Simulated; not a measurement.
Results of a calculation; reference values are marked as such.
Question: All-electron atom: Ra in [Rn] 6d2 (not the ground configuration). Level of theory: Dirac Kohn-Sham, BP86, spin-unpolarised, spherical densities, point nucleus; open shells are shared between the two j in proportion to 2j + 1 (a radial shooting solver on a logarithmic mesh with Libxc functionals). Some entries of the table are withheld. Estimate them.

orbital,occ.,eigenvalue (eV),<1/r> (bohr^-1)
1s1/2,2,-104033.8,113.8
2s1/2,2,-19097.50,28.50
2p1/2,2,-18384.66,(1)
2p3/2,4,-15306.94,(2)
3s1/2,2,-4735.625,10.40
3p1/2,2,-4412.836,10.30
3p3/2,4,-3712.257,8.524
3d3/2,4,-3194.166,8.426
3d5/2,6,-3048.993,8.052
4s1/2,2,-1161.053,4.445
4p1/2,2,-1017.837,4.332
4p3/2,4,-839.4990,3.719
4d3/2,4,(3),3.533
4d5/2,6,(4),3.402
4f5/2,6,(5),3.112
4f7/2,8,(6),3.062
5s1/2,2,-240.7665,1.929
5p1/2,2,-187.5747,1.813
5p3/2,4,-148.4415,1.589
5d3/2,4,-71.4629,1.352
5d5/2,6,-65.9115,1.304
6s1/2,2,-34.1163,0.7839
6p1/2,2,-20.1382,0.6771
6p3/2,4,-14.5784,0.5850
6d3/2,0.8,-1.3074,0.2961
6d5/2,1.2,-1.1094,0.2744

Answer: 
(1) 2p1/2 <1/r> (bohr^-1): 28.40
(2) 2p3/2 <1/r> (bohr^-1): 21.65
(3) 4d3/2 eigenvalue (eV): -609.4122
(4) 4d5/2 eigenvalue (eV): -576.3098
(5) 4f5/2 eigenvalue (eV): -275.2350
(6) 4f7/2 eigenvalue (eV): -267.0049

Run time: the run behind this took 0.29 s of wall time on one thread (processor not recorded).
